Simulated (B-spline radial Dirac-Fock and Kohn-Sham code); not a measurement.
# Elastic scattering of 3.89 keV electrons by the free darmstadtium atom

Calculated with an atomic code on a B-spline grid, using relativistic (Dirac) partial waves in the static field of the Dirac-Fock atom with Furness-McCarthy exchange, without polarisation or absorption potentials.

| θ (°) | dσ/dΩ (a₀²/sr) | Sherman function |
| --- | --- | --- |
| 5 | 53.7 | -0.001 |
| 10 | 8.24 | -0.001 |
| 15 | 2.62 | 0.008 |
| 20 | 1.21 | 0.019 |
| 25 | 0.670 | 0.015 |
| 30 | 0.410 | -0.014 |
| 35 | 0.269 | -0.060 |
| 40 | 0.191 | -0.091 |
| 45 | 0.148 | -0.074 |
| 50 | 0.121 | -0.004 |
| 55 | 0.0999 | 0.092 |
| 60 | 0.0812 | 0.185 |
| 65 | 0.0633 | 0.247 |
| 70 | 0.0470 | 0.246 |
| 75 | 0.0341 | 0.133 |
| 80 | 0.0263 | -0.118 |
| 85 | 0.0246 | -0.377 |
| 90 | 0.0286 | -0.439 |
| 95 | 0.0367 | -0.338 |
| 100 | 0.0461 | -0.199 |
| 105 | 0.0534 | -0.072 |
| 110 | 0.0559 | 0.039 |
| 115 | 0.0518 | 0.142 |
| 120 | 0.0414 | 0.255 |
| 125 | 0.0270 | 0.407 |
| 130 | 0.0130 | 0.655 |
| 135 | 0.00470 | 0.741 |
| 140 | 0.00757 | -0.413 |
| 145 | 0.0254 | -0.399 |
| 150 | 0.0595 | -0.274 |
| 155 | 0.108 | -0.190 |
| 160 | 0.165 | -0.132 |
| 165 | 0.223 | -0.090 |
| 170 | 0.273 | -0.056 |
| 175 | 0.307 | -0.027 |

The total elastic cross section is 6.18 a₀², the first transport cross section 0.794 a₀² and the second, weighted with (3/2) sin²θ, 0.889 a₀². The mean deflection is ⟨1 − cos θ⟩ = 0.128, and 5.4 % of the collisions scatter beyond 90°.

On this grid of angles the cross section has minima near 85°, 135°.
